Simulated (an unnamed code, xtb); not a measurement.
**C7H6OS: 5 structures ranked**

5 gas-phase structures of C7H6OS, from a drawn sample of its isomers (lower ones may exist). Each was relaxed with GFN2-xTB; where two conformers were screened, the lower at r2SCAN-D4/def2-SVP//GFN2-xTB is listed:

A. `CC#CC1=CC(=O)CS1`, a singlet
B. `O=Cc1ccccc1S`, a singlet
C. `C1=Cc2ccsc2CO1`, a singlet
D. `O=Cc1cccc(S)c1`, a singlet
E. `C1=Cc2sccc2OC1`, a singlet

Make a reasoned guess at their ranking by r2SCAN-D4/def2-SVP//GFN2-xTB single-point energy.

Calculated order at r2SCAN-D4/def2-SVP//GFN2-xTB: B (0.0), D (16.6), C (100.7), E (106.3), A (185.2) kJ/mol.

Energies above the lowest of each column, in kJ/mol; the last columns are at r2SCAN-D4/def2-SVP geometries and were run for some of them only (a dash: not run or not comparable):

| structure | GFN2-xTB | HF/STO-3G | r2SCAN-D4/def2-SVP//GFN2-xTB | r2SCAN-D4/def2-SVP | CCSD(T)/def2-SVP + ΔMP2/def2-TZVPP |
| --- | --- | --- | --- | --- | --- |
| B | 0.0 | 42.1 | 0.0 | 0.0 | 0.0 |
| D | 14.8 | 30.9 | 16.6 | 17.3 | 2.2 |
| C | 5.8 | 0.0 | 100.7 | – | – |
| E | 8.2 | 2.0 | 106.3 | – | – |
| A | 116.4 | 150.2 | 185.2 | – | – |

CCSD(T)/def2-SVP + ΔMP2/def2-TZVPP puts B lowest of those it was run on, with D within 1 kcal/mol; HF/STO-3G picks C. Some further structures that were screened fall inside this span and aren't listed. Flexible structures stand in one conformer each, not always the lowest. Frequencies (GFN2-xTB) were run for B, D alone. ΔMP2 is the change of the MP2 energy from the smaller to the larger basis.

Over these structures GFN2-xTB departs from r2SCAN-D4/def2-SVP//GFN2-xTB by 41.5 kJ/mol on average once a common shift is removed. The r2SCAN-D4/def2-SVP//GFN2-xTB energy: about 3.3 s on a shared host (unnamed code, xtb 6.7.1).

Hardware for the timed runs behind this: 4 threads of Arm Neoverse V1. The machines were shared, and the unnamed code was a development build.
